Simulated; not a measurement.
Ar II, 17 electrons, occupied as [Ne] 3s2 3p4 4p1 (not the ground configuration).

All-electron calculation, non-relativistic Kohn-Sham, SCAN, spin-polarised, spherical densities, point nucleus; open shells are filled with parallel spins first; meta-GGA in the generalised Kohn-Sham scheme. Program: a radial shooting solver on a logarithmic mesh with Libxc functionals.

Energy parts (hartree):
part                       energy
total                  -526.27499
kinetic                 525.73151
electron-nucleus      -1239.62955
Hartree                 217.84900
exchange-correlation    -30.22594

Orbitals (lengths in bohr, moments of r in powers of bohr):
orbital,occ.,eigenvalue (hartree),<r>
1s up,1,-115.6340,0.08623
1s down,1,-115.6086,0.08622
2s up,1,-11.90661,0.4144
2s down,1,-11.89299,0.4144
2p up,3,-9.44902,0.3762
2p down,3,-9.42151,0.3763
3s up,1,-1.71020,1.334
3s down,1,-1.58210,1.352
3p up,3,-1.13426,1.465
3p down,1,-1.01273,1.492
4p up,1,-0.23349,4.741

The highest occupied level is 4p up at -6.354 eV. Virial ratio -V/T = 2.00103. The spin density at the nucleus is 0.3779 e/bohr^3 (1s -0.4740, 2s 0.4019, 3s 0.4500), a Fermi contact field of 19.8 T.

Time and hardware: the calculation behind this took 0.22 s of wall time on one thread (processor not recorded).
